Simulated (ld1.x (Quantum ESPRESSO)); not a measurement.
**Wu–Cohen PAW dataset for lead (Pb), scalar-relativistic all-electron reference.**

The input file (ld1.x (Quantum ESPRESSO) 7.5):

```
&input
   title='Pb', zed=82., rel=1, dft='WC', iswitch=3,
   config='[Xe] 4f14 5d10 6s1 6p0 6d-2',
   nld=3, rlderiv=2.45, eminld=-5.0, emaxld=5.0, deld=0.02
 /
 &inputp
   pseudotype=3, lpaw=.true., tm=.true., lloc=2,
   nlcc=.true., rcore=1.70,
   which_augfun='PSQ', rmatch_augfun=1.85,
   file_pseudopw='Pb.UPF', file_wfcaegen='ae.wfc', file_wfcncgen='nc.wfc', file_beta='beta', file_chi='chi', file_wfcusgen='us.wfc'
 /
5
6S  1  0   1.00   0.00  1.90  2.25  0.0
6S  1  0   0.00  -2.40  1.90  2.25  0.0
6P  2  1   0.00   0.00  1.85  2.10  0.0
6P  2  1   0.00  -1.00  1.85  2.10  0.0
6D  3  2  -2.00  -0.15  1.85  1.85  0.0
 &test
   configts(1)='6s1 6p0'
 /
```

Command:

```bash
ld1.x < Pb.in > Pb.out
```

The program printed (shortened: banner, matrices, multipoles, cross overlaps and the repeated all-electron block are left out):

```
Program LD1 v.7.5
     --------------------------- All-electron run ----------------------------

     Pb
     scalar relativistic calculation

     atomic number is 82.00
     dft =WC   lsd =0 sic =0 latt =0  beta=0.20 tr2=1.0E-14
     Exchange-correlation= WC
                           (   1   4  11   4   0   0   0)
     mesh =1281 r(mesh) =  98.81810 a.u. xmin = -7.00 dx = 0.01250
     1 Ry =  13.60569312 eV, c = 137.03599908

     n l     nl                  e(Ry)          e(Ha)          e(eV)
     1 0     1S 1( 2.00)     -6479.6753     -3239.8376    -88160.4736
     2 0     2S 1( 2.00)     -1160.6749      -580.3375    -15791.7868
     2 1     2P 1( 6.00)      -995.8123      -497.9061    -13548.7163
     3 0     3S 1( 2.00)      -280.2228      -140.1114     -3812.6252
     3 1     3P 1( 6.00)      -232.9623      -116.4811     -3169.6131
     4 0     4S 1( 2.00)       -65.0688       -32.5344      -885.3065
     4 1     4P 1( 6.00)       -49.5828       -24.7914      -674.6079
     3 2     3D 1(10.00)      -184.7769       -92.3885     -2514.0183
     5 0     5S 1( 2.00)       -12.7097        -6.3549      -172.9245
     5 1     5P 1( 6.00)        -8.4173        -4.2087      -114.5236
     4 2     4D 1(10.00)       -31.6675       -15.8337      -430.8582
     4 3     4F 1(14.00)       -11.8880        -5.9440      -161.7448
     5 2     5D 1(10.00)        -3.6363        -1.8182       -49.4749
     6 0     6S 1( 1.00)        -2.7610        -1.3805       -37.5654
     6 1     6P 1( 0.00)        -1.9128        -0.9564       -26.0251

     final scf error:  7.5E-15 reached in  21 iterations

     Etot =  -41757.283480 Ry,  -20878.641740 Ha, -568136.784675 eV

     Ekin =   47213.261463 Ry,   23606.630732 Ha,  642369.146808 eV
     Encl = -104112.177865 Ry,  -52056.088933 Ha,-1416518.342400 eV
     Eh   =   15910.171065 Ry,    7955.085533 Ha,  216468.905047 eV
     Exc  =    -768.538143 Ry,    -384.269072 Ha,  -10456.494131 eV

     normalization and overlap integrals

     s(1S/1S) =  1.000000  <r> =   0.0160  <r2> =    0.0004  r(max) =   0.0099
     s(2S/2S) =  1.000000  <r> =   0.0676  <r2> =    0.0054  r(max) =   0.0575
     s(2P/2P) =  1.000000  <r> =   0.0614  <r2> =    0.0046  r(max) =   0.0476
     s(3S/3S) =  1.000000  <r> =   0.1745  <r2> =    0.0349  r(max) =   0.1601
     s(3P/3P) =  1.000000  <r> =   0.1765  <r2> =    0.0361  r(max) =   0.1622
     s(4S/4S) =  1.000000  <r> =   0.3842  <r2> =    0.1666  r(max) =   0.3609
     s(4P/4P) =  1.000000  <r> =   0.4100  <r2> =    0.1910  r(max) =   0.3842
     s(3D/3D) =  1.000000  <r> =   0.1599  <r2> =    0.0299  r(max) =   0.1311
     s(5S/5S) =  1.000000  <r> =   0.8529  <r2> =    0.8150  r(max) =   0.7932
     s(5P/5P) =  1.000000  <r> =   0.9757  <r2> =    1.0733  r(max) =   0.8766
     s(4D/4D) =  1.000000  <r> =   0.4310  <r2> =    0.2144  r(max) =   0.3890
     s(4F/4F) =  1.000000  <r> =   0.4538  <r2> =    0.2466  r(max) =   0.3476
     s(5D/5D) =  1.000000  <r> =   1.2762  <r2> =    1.8787  r(max) =   1.0707
     s(6S/6S) =  1.000000  <r> =   2.0845  <r2> =    4.8542  r(max) =   1.8791
     s(6P/6P) =  1.000000  <r> =   2.5712  <r2> =    7.4005  r(max) =   2.2666

     ------------------------ End of All-electron run ------------------------

     --------------------- Generating PAW atomic setup --------------------

      Generating local pot.: lloc=2, matching radius rcloc =   1.8500

      Computing core charge for nlcc:

       r > 1.70 : true rho core
       r < 1.70 : rho core = a sin(br)/r    a=   6.41  b=   1.56

      Integrated core pseudo-charge :   9.31
      Wfc-us  6S rcutus= 2.267  Estimated cut-off energy=     9.47 Ry
      Wfc-us  6S rcutus= 2.267  Estimated cut-off energy=    10.20 Ry
      Wfc-us  6P rcutus= 2.103  Estimated cut-off energy=    16.47 Ry
      Wfc-us  6P rcutus= 2.103  Estimated cut-off energy=    17.66 Ry

     Required augmentation: PSQ   radius:    1.850000

     Q pseudized with Bessel functions
     Expected ecutrho=      81.7642 due to l1=  1   l2=  1

     Estimated PAW energy = -770.596417 Ryd

     ------------------- End of pseudopotential generation -------------------

     Computing logarithmic derivative in   2.45850
     Computing logarithmic derivative in   2.45850
     Computing the partial wave expansion
     R is outside the sphere for l=    0 j= 0.00
     R is outside the sphere for l=    0 j= 0.00
     R is outside the sphere for l=    1 j= 0.00
     R is outside the sphere for l=    1 j= 0.00
       no projector for channel:   2

     ---------------------- Testing the pseudopotential ----------------------

     Pb
     scalar relativistic calculation

     atomic number is 82.00   valence charge is  4.00
     dft = SLA  PW   WCX  PBC   lsd =0 sic =0 latt =0  beta=0.20 tr2=1.0E-14
     mesh =1281 r(mesh) =  98.81810 xmin = -7.00 dx = 0.01250

     n l     nl             e AE (Ry)        e PS (Ry)    De AE-PS (Ry)
     1 0     6S   1( 1.00)       -2.76101       -2.76101        0.00000
     2 1     6P   1( 0.00)       -1.91281       -1.91282        0.00000

     eps = 3.8E-17  iter =  3

     Etot =  -41757.283480 Ry,  -20878.641740 Ha, -568136.784675 eV
     Etotps =  -770.596419 Ry,    -385.298209 Ha,  -10484.498398 eV

     Ekin =      10.251790 Ry,       5.125895 Ha,     139.482709 eV
     Encl =     -12.741744 Ry,      -6.370872 Ha,    -173.360255 eV
     Ehrt =       0.431677 Ry,       0.215838 Ha,       5.873261 eV
     Ecxc =    -768.538142 Ry,    -384.269071 Ha,  -10456.494114 eV
     (Ecc =     -10.400002 Ry,      -5.200001 Ha,    -141.499232 eV)

     ---------------------- End of pseudopotential test ----------------------
```

Note: ghost states, extra bound levels that the all-electron valence spectrum of the same l lacks: p at -368.0 eV, p at -38.7 eV (s not tested). A true bound ghost makes a file unfit for plane-wave use. Its overlap operator is not positive definite in a basis up to 400 Ry (lowest eigenvalue s -278.54), so the file is unfit for use: the generalised eigenproblem breaks down once the basis is large enough, and its test numbers describe a broken file.

Generation and configuration tests took about 0.98 s on one core of a shared server CPU.
